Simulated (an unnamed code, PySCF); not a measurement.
BP86/def2-SVP against CCSD(T) for [H3Si2]+. Each level is taken at its own relaxed geometries (PySCF for BP86/def2-SVP; the unnamed code for the rest; where no basis is named, def2-TZVP; correlated levels with the program's default frozen cores; DFT functionals carry a dispersion term only where D3 is named; B3LYP without a tag has the VWN-RPA local term).

The structure compared is the lowest at CCSD(T) among those that both levels reach and that pass the checks made (modes over 15 cm⁻¹, clear bonding, no singlet with degenerate open orbitals and, where defined, T1 under 0.022 for singlets or 0.03 for open shells and <S²> within 0.1 of the pure value). Its geometry at CCSD(T):

```xyz
5

Si     2.1540    -0.0205    -0.0447
Si    -0.2650     0.0025     0.0055
H     -0.6220     1.4146    -0.2583
H     -0.6061    -0.4635     1.3684
H     -0.6609    -0.9332    -1.0709
```
Charge +1, spin multiplicity 1.

```tsv
quantity	BP86/def2-SVP	B3LYP/6-31G*	CAM-B3LYP	CCSD(T)
mean Si–H bond of the singlet (Å)	[?]	1.485	1.476	1.480
mean Si–Si bond of the singlet (Å)	[?]	2.416	2.401	2.420
highest mode of the singlet (cm⁻¹)	[?]	2273	2280	2274
harmonic zero-point energy of the singlet (kcal/mol)	[?]	14.84	14.90	14.92
```

Question: Estimate the withheld BP86/def2-SVP values from the levels shown.

Answer: 
- mean Si–H bond of the singlet (Å), BP86/def2-SVP: 1.506
- mean Si–Si bond of the singlet (Å), BP86/def2-SVP: 2.410
- highest mode of the singlet (cm⁻¹), BP86/def2-SVP: 2154
- harmonic zero-point energy of the singlet (kcal/mol), BP86/def2-SVP: 13.81

BP86/def2-SVP − CCSD(T): mean Si–H bond of the singlet (Å) +0.026; mean Si–Si bond of the singlet (Å) -0.009; highest mode of the singlet (cm⁻¹) -120; harmonic zero-point energy of the singlet (kcal/mol) -1.11.

Singlets are restricted at BP86/def2-SVP, CCSD(T). Singlets are unrestricted at B3LYP/6-31G*, CAM-B3LYP. CCSD(T) started from a stationary point reached with r2SCANh/def2-TZVP. Only some starts were tried; other isomers or loose complexes may lie lower. Multiplicity 3 is left out (unconverged or unlike at the two levels, or too high above the lowest end found). Modes are matched by rank, not by symmetry. 

CCSD(T) is a level with limits of its own, so these are differences from it and not errors. Differences are taken before rounding.
CCSD(T): The log notes that the restricted HF determinant, a minimum among restricted ones, is lowered by spin polarisation, as is common in HF with low-lying triplets, stretched bonds or diradicals.
Bonds are judged by distance (1.2 times the sum of covalent radii, 1.32 for bridging hydrogen, 1.5 where pieces are held stiffly; atoms across a flat four-ring of two O, N, S or halogen bridges, and doubly bridged s-block atoms, are not joined).
